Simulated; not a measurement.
Input:
A basis named .json is the Basis Set Exchange file of that set.

Input:
```yaml
crystal:
  periodic: [false, false, false]
  atoms:
    - {symbol: Mg, position_ang: [-0.00000000, -0.00000000, -0.73115577]}
    - {symbol: F, position_ang: [0.00000000, 0.00000000, 0.97487436]}
basis:
  gaussian:
    orbitals: def2-QZVPPD.json
    fitting: {mean_field: def2-universal-jkfit, correlation: def2-QZVPPD-RIFIT.json}
total_charge: 2
magnetization: {spin_polarized: true, initial_magnetization: 1}
correlation: {method: mp2, electrons: outside_noble_gas}
```

Which total energy does the run end on?

-298.47011 Eh (RI-MP2/def2-QZVPPD). The basis has 129 functions.

This state (charge 2, doublet) is run at the relaxed geometry of the species with charge 1 and multiplicity 1.
